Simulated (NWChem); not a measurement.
```tsv
	SMILES	formula	geometry optimised at
A	[Al]([Cl])([Br])[Cl]	AlBrCl2	B3LYP/6-31G* (spherical d)
B	[F][Pb][Cl]	PbClF, singlet	PBE0/def2-SVP
C	FC1=C[SiH2][SiH2]1	C2H5FSi2	B3LYP/6-31G* (spherical d)
D	[F][PbH]	PbHF, singlet	PBE0-D3(BJ)/def2-TZVP
```

Problem. Rank by dipole moment, lowest first, as NWChem gives it at PBE0/def2-SVP; def2 core potentials past Kr. Flexible species stand in one conformer each, which need not be the lowest.

Solution. A (0.21 D), C (1.13 D), D (3.55 D), B (4.64 D)
